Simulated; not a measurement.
The francium ion Fr32+, configuration [Kr] 4d10 4f9.

Calculated with a radial shooting solver on a logarithmic mesh with Libxc functionals: scalar-relativistic Kohn-Sham, LB94 model potential, spin-polarised, spherical densities, finite nucleus; open shells are filled with parallel spins first (spin-orbit coupling, left out, can overturn this in heavy ions); Fermi nuclear charge, rms radius 5.6951 fm.

Energy parts (hartree):
| part | energy |
|---|---|
| kinetic | 27417.1042 |
| electron-nucleus | -57455.9051 |
| Hartree | 6689.9966 |
(The LB94 potential has no energy functional, so no total or exchange-correlation energy is given.)

Orbitals (lengths in bohr, moments of r in powers of bohr; r(max) is where P^2 peaks):
| orbital | occ. | eigenvalue (hartree) | r(max) | <r> |
|---|---|---|---|---|
| 1s up | 1 | -3775.223 | 0.008947 | 0.01478 |
| 1s down | 1 | -3775.223 | 0.008947 | 0.01478 |
| 2s up | 1 | -724.2259 | 0.05247 | 0.06211 |
| 2s down | 1 | -724.2337 | 0.05247 | 0.06211 |
| 2p up | 3 | -618.9246 | 0.04421 | 0.05707 |
| 2p down | 3 | -618.9311 | 0.04421 | 0.05707 |
| 3s up | 1 | -208.6375 | 0.1481 | 0.1599 |
| 3s down | 1 | -208.6097 | 0.1481 | 0.1599 |
| 3p up | 3 | -178.9113 | 0.1494 | 0.1627 |
| 3p down | 3 | -178.8723 | 0.1494 | 0.1626 |
| 3d up | 5 | -150.9026 | 0.1218 | 0.1476 |
| 3d down | 5 | -150.8802 | 0.1218 | 0.1475 |
| 4s up | 1 | -78.26363 | 0.3273 | 0.3419 |
| 4s down | 1 | -77.96029 | 0.3273 | 0.3422 |
| 4p up | 3 | -68.22874 | 0.3456 | 0.3625 |
| 4p down | 3 | -67.94215 | 0.3457 | 0.3630 |
| 4d up | 5 | -57.49741 | 0.3462 | 0.3705 |
| 4d down | 5 | -57.21800 | 0.3464 | 0.3711 |
| 4f up | 7 | -46.19017 | 0.2957 | 0.3558 |
| 4f down | 2 | -45.92117 | 0.2954 | 0.3563 |
| 5s up | 0 | -40.06802 | 0.6358 | 0.6358 |
| 5s down | 0 | -39.93600 | 0.6368 | 0.6369 |
| 5p up | 0 | -36.09384 | 0.6796 | 0.6768 |
| 5p down | 0 | -35.97336 | 0.6809 | 0.6782 |

The highest occupied level is 4f down at -1249.6 eV. The spin density at the nucleus is -15.29 e/bohr^3 (1s 0.14, 2s 4.72, 3s -64.07, 4s 43.93). Summed over all electrons, <r^2> = 4.576 bohr^2, which gives a Langevin (diamagnetic) susceptibility term of -3.62 x 10^-6 cm^3/mol.

Time and hardware: the calculation behind this took 0.33 s of wall time on one thread (processor not recorded).
